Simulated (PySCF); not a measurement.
**Two-component Hartree-Fock for Fr⁶⁷⁺ (francium, charge +67)**

Start: [Ar] 3d2; 3d3/2 filled at m_j = +1/2, +3/2. Calculated with PySCF 2.14 in an uncontracted even-tempered set (15 s from 23 bohr⁻², ratio 2.8; 13 p from 30 bohr⁻², ratio 2.8; 8 d from 30 bohr⁻², ratio 2.8; 3 f from 94 bohr⁻², ratio 3): generalised Hartree-Fock with the X2C-1e Hamiltonian and a Gaussian nucleus; one run each with spin-orbit coupling (SO) switched off, then screened by Boettger's factors.

```
spinor shell  electrons  ε, spin-free (eV)  ε, screened SO (eV)  weight of nominal j (screened SO)  rms radius, screened SO (bohr)
       1s1/2          2          -107040.2            -106980.9                              1.000                          0.0166
       2s1/2          2           -23925.5             -23904.4                              1.000                          0.0667
       2p1/2          2           -21067.3             -23225.1                              1.000                          0.0561
       2p3/2          4           -21067.3             -20258.5                              1.000                          0.0647
       3s1/2          2            -9234.2              -9227.5                              1.000                           0.164
       3p1/2          2            -8393.1              -8960.2                              1.000                           0.155
       3d3/2          2            -7768.8              -7859.8                              1.000                           0.145
```

(1) Where does 3p3/2 lie, and what is the 3p spin-orbit splitting (screened SO)?

```
   quantity     spin-free   screened SO
E (hartree)  -19254.81634  -19316.61966
        M_J             2             2
       ⟨J²⟩         8.000         6.003
       ⟨L²⟩        12.000        10.097
       ⟨S²⟩         2.000         1.584
```

Each row is a mean over spinors that exchange with the open shell spreads, by up to 42.290 eV (3p1/2).

Breit and QED terms are absent; they matter most for the inner s and p1/2 levels.

Densities and radii are taken from the X2C orbitals without a picture-change correction, which distorts them close to the nucleus.

Without spin-orbit coupling the j labels of p, d and f shells carry no meaning; the spin-free column gives the mean over the occupied spinors of each nl shell, and its ⟨J²⟩ belongs to a mixture of degenerate components.

Answers

(1) At -8174.5 eV, 785.66 eV above 3p1/2.

Run times: of two timed runs behind this, the shorter needed 5.3 s of wall time and the longer 14 s, on one thread of Arm Neoverse V1. The hosts were shared with other jobs. Work shared with other runs, such as the integrals, isn't counted.
